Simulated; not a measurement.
The fermium ion Fm83+, configuration [Ne] 3s2 3p4 4s1 (not the ground configuration). Calculated with a radial shooting solver on a logarithmic mesh with Libxc functionals: Dirac Kohn-Sham, exchange-only PBE, spin-unpolarised, spherical densities, finite nucleus; open shells fill j = l - 1/2 first; Fermi nuclear charge, rms radius 5.89 fm (estimated from 0.836 A^(1/3) + 0.57 fm).

Spin-orbit splittings of the eigenvalues, e(l+1/2) - e(l-1/2), with zeta = 2 splitting/(2l+1) and mean radii in bohr:

| shell | occ. | splitting (eV) | zeta (eV) | <r> j=l-1/2 | <r> j=l+1/2 |
|---|---|---|---|---|---|
| 2p | 6 | 5949 | 3966 | 0.03917 | 0.05025 |
| 3p | 4 | 1612 | 1075 | 0.1133 | 0.1302 |

Timing: the run behind this took 0.06 s of wall time on one thread (processor not recorded).
